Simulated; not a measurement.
Ac III, configuration [Rn] 7p1 (not the ground configuration). Method: scalar-relativistic Kohn-Sham, MS2 meta-GGA, spin-polarised, spherical densities, finite nucleus; open shells are filled with parallel spins first (spin-orbit coupling, left out, can overturn this in heavy ions); meta-GGA in the generalised Kohn-Sham scheme; Fermi nuclear charge, rms radius 5.6697 fm; computed with a radial shooting solver on a logarithmic mesh with Libxc functionals.

Unscreened Slater integrals over Kohn-Sham orbitals (cm^-1). They are taken over the spin-up orbitals.

integral    value
F0(7p,7p)   42547
F2(7p,7p)   24170
F0(7p,6p)   52313
F2(7p,6p)   14186
G0(7p,6p)  2458.6
G2(7p,6p)  3491.4
F0(7p,6s)   53291
G1(7p,6s)  4402.0
F0(7p,5d)   55091
F2(7p,5d)  6995.5
G1(7p,5d)  1498.2
G3(7p,5d)  1519.2
F0(6p,6p)  102400
F2(6p,6p)   56407
F0(6p,6s)  110910
G1(6p,6s)   70513
F0(6p,5d)  124420
F2(6p,5d)   41941
G1(6p,5d)   13142
G3(6p,5d)   12332
F0(6s,6s)  123160
F0(6s,5d)  144930
G2(6s,5d)   25826
F0(5d,5d)  205650
F2(5d,5d)  109130
F4(5d,5d)   74121

Derived for the open shells (J is the average intra-shell exchange parameter used in DFT+U). 7p: J = F2/5 = 4834 cm^-1.

Timing: the run behind this took 0.34 s of wall time on one thread (processor not recorded).
